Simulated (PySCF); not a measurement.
Unknown compound

Molecular formula: C5H3F3NP. Simulated spectra:

¹H NMR (500 MHz, computed): δ 9.55 (m, 1H), 9.47 (m, 1H), 9.14 (m, 1H).

¹³C{¹H} NMR (computed): δ 159.7 (CH), 157.2 (CH), 156.3 (CH), 156.2 (C), 131.8 (C).

Fast rotation and ring inversion assumed for equivalent nuclei, one conformer, gas phase, relativity neglected. GFN2-xTB geometry; shieldings: GIAO PBE0/pcSseg-1; PySCF 2.14.0 with density-fitted response routines.

Shifts are taken against calculated references (same method and geometry level): ¹H (31.72 ppm) and ¹³C (186.93 ppm) against TMS.

Q: Which candidate is it?
A. FC(F)(F)c1ncccp1
B. FC(F)(F)c1cpccn1
C. FC(F)(F)c1ccpcn1

A: B. 

1. 5 carbon signals for 5 carbons: no two carbons are equivalent.
2. Carbon types of the structure: 2 × C, 3 × CH, which accounts for all hydrogens.
3. δC 159.7, 157.2: aromatic CH.
4. δC 156.3: aromatic CH next to a ring nitrogen; the adjacent pyridine-type nitrogen withdraws density from it.
5. δC 131.8: CF3 carbon; 3 electronegative neighbours deshield it.
6. δH 9.55, 9.14: hydrogen on an aromatic CH; ring-current deshielding.
7. δH 9.47: hydrogen on an aromatic CH next to a ring nitrogen; ring current plus the neighbouring ring nitrogen.

The others: FC(F)(F)c1ccpcn1 has carbons computed at 191.3, 177.3, 152.1, 132.6, 128.2; FC(F)(F)c1ncccp1 has carbons computed at 193.2, 176.9, 150.4, 132.6, 130.0.

Splittings by ¹⁹F and ³¹P in the carbon and heteronuclear signals aren't shown, as no couplings were computed. Shifts are as computed. Against solution values, carbons near 30 ppm lie about +3 ppm off and those near 130 ppm about +5 ppm. Of 1211 compounds with measured shifts, 218 miss one by over three times the rms of a fit or turn the order of signals round; such compounds aren't used in these exercises. No couplings were computed; multiplicities are counted from neighbouring protons, with m where these are inequivalent, close in shift, in a saturated or five-membered ring or joined by F or P, and br s for small geminal =CH2 splittings.

Timing: 3 timed runs behind this (PBE0/pcSseg-1 NMR shielding; inputs of 13 atoms) took 34 to 51 s of wall time each, on one thread of Arm Neoverse N1 (where recorded). Some hosts were shared with other jobs, which can slow a run.
